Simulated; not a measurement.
Program: an electronic-structure code. Geometries: PBE0-D4/def2-TZVP. ΔE: electronic, gas phase. CCSD(T)/CBS adds triple-zeta CCSD(T) − MP2 to the extrapolated MP2 energy (def2 sets, frozen cores). This one scheme is used for every species. DFT in def2-TZVPP. B3LYP here is the variant with VWN-RPA as its local correlation; programs differ in this. One conformer a species, not always the lowest.

Consider the formal exchange of groups at the Si–Si bond: `N[SiH]([SiH3])Cl` + `OCF` → `N[Si@@H](Cl)[C@H](O)F` + SiH₄.

`N[SiH]([SiH3])Cl`:

Cartesian coordinates in Å:
```
N 1.587 0.769 0.287
Si -0.084 0.836 -0.044
Si -0.895 -1.328 -0.393
Cl -1.239 1.646 1.489
H 1.950 0.111 0.958
H 2.144 1.609 0.265
H -0.265 1.757 -1.191
H -2.376 -1.309 -0.506
H -0.507 -2.178 0.766
H -0.315 -1.914 -1.631
```

`OCF`:

Cartesian coordinates in Å:
```
O -0.281 0.109 -1.039
C -0.035 0.154 0.307
F 1.318 0.056 0.569
H -0.113 -0.782 -1.362
H -0.514 -0.664 0.857
H -0.374 1.127 0.668
```

`N[Si@@H](Cl)[C@H](O)F`:

Z-matrix (Å, degrees):
```
Si
Cl 1 2.071
C 1 1.909 2 104.7
N 1 1.690 2 115.7 3 117.4
H 1 1.477 2 105.9 3 -120.0
O 3 1.374 1 109.4 2 -158.7
F 3 1.404 1 107.1 2 82.2
H 3 1.097 1 112.9 2 -32.7
H 4 1.007 1 120.0 2 -75.9
H 4 1.006 1 122.3 2 76.7
H 6 0.963 3 109.6 1 171.0
```

SiH₄:

Cartesian coordinates in Å:
```
Si 0.000 0.000 0.000
H 0.618 1.215 0.588
H -1.079 0.399 -0.938
H -0.571 -0.839 1.084
H 1.032 -0.775 -0.734
```

| level | ΔE (eV) |
| --- | --- |
| B3LYP | 0.22 |
| MP2/CBS(def2) | 0.19 |

(1) What does CCSD(T)/CBS give? (Best estimate.)

Largest T1 diagnostic among the species: 0.011.

## Answers

(1) Computed: +0.21 eV. The listed levels differ from it by 0.01, -0.02 eV.

CCSD(T)/CBS has its own doubt, a few kJ/mol and more with outer-core shells, so smaller differences from it don't rank the levels.

Wall times of runs on species here (5 to 11 atoms): PBE0-D4/def2-TZVPP single point (4 runs), 0.45 to 5.5 s each on 2 to 4 threads; PBE0-D4/def2-TZVP vibrational analysis (3 runs), 9 s to 3.4 min each on 2 threads; PBE0-D4/def2-TZVP relaxation (4 runs), 2 to 60 s each on 2 to 4 threads; CCSD(T)/def2-TZVPP single point (4 runs), 1 s to 5.7 min each on 2 to 4 threads. The processor was Arm Neoverse V2 (where recorded). Some hosts were shared, and the program was a development build.
